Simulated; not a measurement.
Two structures of CH4AlClF2, singlet, reached by relaxing down either side of one saddle point (PBE0-D4/def2-TZVP). Energies are electronic, without zero-point energy. Basis: def2-TZVPP and def2-QZVPP; cores frozen in the correlated methods. Extrapolation: Hartree–Fock as exp(−7.88 √X), correlation as X^−2.97. First:

```csv
atom,x (Å),y (Å),z (Å)
Al1,-0.7505,-0.0900,0.0780
C2,0.8640,-1.1207,-0.1598
F3,-2.0141,-0.2217,-0.9772
F4,-1.1454,0.5460,1.5672
H5,-0.4810,2.5745,0.6522
Cl6,-0.0470,2.3304,-0.5369
H7,0.7087,-2.1608,0.1422
H8,1.6865,-0.7249,0.4406
H9,1.1790,-1.1328,-1.2064
```

Second:

Al1  (-1.265, 0.464, 0.193)
C2  (1.083, -0.486, -0.179)
F3  (-1.719, -0.157, -1.254)
F4  (-1.605, -0.388, 1.554)
H5  (0.860, 0.541, -0.499)
Cl6  (-0.917, 2.507, 0.367)
H7  (0.445, -0.884, 0.622)
H8  (2.089, -0.451, 0.237)
H9  (1.029, -1.145, -1.041)
(Å)

Problem. Which bonds change from the first to the second?

Solution. CH₃AlF₂ ([CH3][Al]([F])[F]) + HCl → AlClF₂ ([F][Al]([F])[Cl]) + CH₄; bonds formed: C2–H5; dative contacts that become bonds: Al1–Cl6; bonds broken: Al1–C2, H5–Cl6.

Problem. Give the saddle point's structure and its height above each. (An estimate is asked for; the value comes from the calculation.)

Solution. The calculation gives: 0.563 eV above the first and 1.954 eV above the second (CCSD(T) at an estimated basis limit (MP2 extrapolated from triple and quadruple zeta, plus CCSD(T) − MP2 in triple zeta)).
```
atom    x (Å)    y (Å)    z (Å)
 Al1  -1.0589   0.0244   0.0721
  C2   0.8505  -0.5733  -0.0902
  F3  -1.9651  -0.1598  -1.2872
  F4  -1.7620  -0.2348   1.5357
  H5   0.5708   1.0826   0.0233
 Cl6  -0.2471   2.2544   0.0931
  H7   0.8875  -1.3676   0.6649
  H8   1.7821  -0.0149   0.0760
  H9   0.9424  -1.0110  -1.0876
```

No T1 diagnostic of these runs exceeds 0.012.

Hydrogen chloride, the by-product of chloride precursors, can attack films and sites by steps of this kind.

Labels in which every atom is bracketed show which atoms are joined, not bond orders.

For scale, one of the runs: CCSD(T)/def2-TZVPP, 233 basis functions, launched by `dft run in.yaml --threads 4 --pin off --events-out ev --progress --plain --max-ram 9574MiB`. Time: 2.4 min of wall clock on 4 CPU threads of an Intel Xeon; the host was shared. Peak host memory: 4.1 GiB.
